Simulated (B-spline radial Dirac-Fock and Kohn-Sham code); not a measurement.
Run log: Pu

ΔSCF core binding energies without Breit or QED terms, calculated with a radial B-spline solver. Keys: rel is the Hamiltonian (dirac, or spin-free x2c and nr, where L3 and M5 stand for the whole 2p and 3d shells), method is hf or an exchange,correlation pair (spin-unpolarised, also for the hole states), nuc the nuclear model, radius_factor scales its radius, rmax is the box in bohr, h the logarithmic mesh step, order the B-spline order, points the quadrature points per cell, c_factor scales the speed of light, and damp, ndamp, maxit and tol steer the iteration. The run stops when the commutator error falls below 10·tol·max(1, Z/10), or the numerical noise floor, and the energy has settled to about 1e-8 Ha; the virial ratio is −V/T.

Input (task.json):

```json
{"items": [{"Z": 94, "q": 0, "cfg": [[1, 0, 2], [2, 0, 2], [2, 1, 6], [3, 0, 2], [3, 1, 6], [3, 2, 10], [4, 0, 2], [4, 1, 6], [4, 2, 10], [4, 3, 14], [5, 0, 2], [5, 1, 6], [5, 2, 10], [5, 3, 6], [6, 0, 2], [6, 1, 6], [7, 0, 2]], "A": 244, "rrms": 5.8948, "do": "settings", "holes": ["K", "L3", "M5"],
  "settings": [{"rel": "dirac", "method": "hf", "nuc": "fermi", "radius_factor": 1.0, "rmax": 45.0, "h": 0.3, "order": 8, "points": 10, "c_factor": 1.0, "maxit": 60, "damp": 0.5, "ndamp": 3, "tol": 0.0001}]}]}
```

Command: `python xray2_run.py task.json out`

Ground-state iterations:

```
iter   energy (Ha)        error
   1   -29643.19048400  4.00e+00
   2   -29650.42219879  5.17e-01
   3   -29655.28312092  1.48e-01
   4   -29655.75959444  6.32e-02
   5   -29655.84611763  2.27e-02
   6   -29655.85646238  7.70e-03
   7   -29655.85787551  3.49e-03
   8   -29655.85845450  1.94e-03
   9   -29655.85859287  2.03e-04
  10   -29655.85859576  4.31e-05
  11   -29655.85859592  1.20e-05
```

The ground state converged in 11 iterations, with total energy -29655.85860 Ha, virial ratio 1.80880 and highest orbital energy -5.14 eV. ΔSCF binding energies: K (1s) 122578.1 eV, L3 (2p3/2) 18121.4 eV, M5 (3d5/2) 3787.9 eV.
